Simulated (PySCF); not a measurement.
Symmetry of computed structures. Method used: PBE0/pcSseg-1 in PySCF (dipole) on a GFN2-xTB geometry, gas phase. The symmetry is that of the one conformer found, every atom within 0.08 Å of its image; none is proved a minimum here.

Task: What symmetry has `[CH2:1]=[CH:2]/[CH:3]=[CH:4]/[c:5]1[cH:6][cH:7][cH:8][cH:9][n:10]1` with C1–C2–C3–C4 180°, C3–C4–C5–C6 180°?

Result: Cs; near-prolate asymmetric top; symmetry number 1; 2 operations, which sort the 19 atoms into 19 sets; dipole 1.66 D, in the ab plane, which is the mirror; A, B, C = 4825, 625.7, 553.9 MHz.

Task: What symmetry has `[Cl:1][C:2]1=[CH:3][CH:4]=[C:5]([C:6]([Cl:7])([Cl:8])[Cl:9])[SiH2:10]1`?

Result: Cs; near-prolate asymmetric top; symmetry number 1; 2 operations, which sort the 14 atoms into 12 sets; dipole 1.31 D, in the ab plane, which is the mirror; A, B, C = 1278, 342.6, 321.1 MHz; heavy atoms equivalent by symmetry: Cl7/Cl8.

Task: `[CH2:1]=[C:2]=[C:3]([CH3:4])[c:5]1[cH:6][cH:7][n:8][cH:9][cH:10]1` with C2–C3–C5–C6 0°, H–C4–C3–C2 0° (nearest H): symmetry, top, dipole?

Result: Cs; asymmetric top; symmetry number 1; 2 operations, which sort the 19 atoms into 17 sets; dipole 2.99 D, in the ab plane, which is the mirror; A, B, C = 2757, 943.3, 709.3 MHz; heavy atoms equivalent by symmetry: none.

Task: What symmetry has `[CH3:1][O:2][C@@H:3]([CH3:4])[Si@@H:5]([Cl:6])[CH:7]1[CH2:8][CH2:9]1` with C1–O2–C3–C4 72°, O2–C3–Si5–Cl6 172°, C3–Si5–C7–C8 -93°?

Result: C1; asymmetric top; symmetry number 1; this conformer is chiral (no improper operation); dipole 1.95 D.

Cost: 4 timed runs behind this (PBE0/pcSseg-1 NMR shielding; inputs of 14 to 22 atoms) took 40 to 56 s of wall time each, on one thread of Arm Neoverse V2 (where recorded). Some hosts were shared with other jobs.
